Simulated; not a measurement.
The numbers below are computed, except where a source is named.
All-electron atom: Es V in [Rn] 5f9 (the NIST ground configuration). Level of theory: scalar-relativistic Kohn-Sham, r2SCAN, spin-unpolarised, spherical densities, finite nucleus; meta-GGA in the generalised Kohn-Sham scheme; Fermi nuclear charge, rms radius 5.85 fm (estimated from 0.836 A^(1/3) + 0.57 fm) (a radial shooting solver on a logarithmic mesh with Libxc functionals).

Normalised radial functions P(r) = r R(r), r in bohr:

r	4f	6p
0.002507	0.0000	0.0131
0.003862	0.0000	0.0251
0.005996	0.0001	0.0474
0.009236	0.0004	0.0837
0.01434	0.0021	0.1353
0.02227	0.0097	0.1817
0.0343	0.0396	0.1638
0.05326	0.1469	0.0062
0.08203	0.4437	-0.2190
0.1274	1.0518	-0.1643
0.1962	1.7312	0.2609
0.3046	1.8043	0.1981
0.4692	1.0350	-0.4602
0.7286	0.2678	-0.1329
1.122	0.0248	0.8278
1.743	0.0005	0.8228
2.684	0.0000	0.2624
4.168	0.0000	0.0221

4f: eigenvalue -593.38 eV, 0 radial nodes, <r> = 0.310 bohr, 90 % of the charge inside 0.476 bohr. 6p: eigenvalue -67.363 eV, 4 radial nodes at r = 0.0539, 0.153, 0.347, 0.771 bohr, <r> = 1.52 bohr, 90 % of the charge inside 2.17 bohr.

Time and hardware: the calculation behind this took 0.22 s on one thread (processor not recorded).
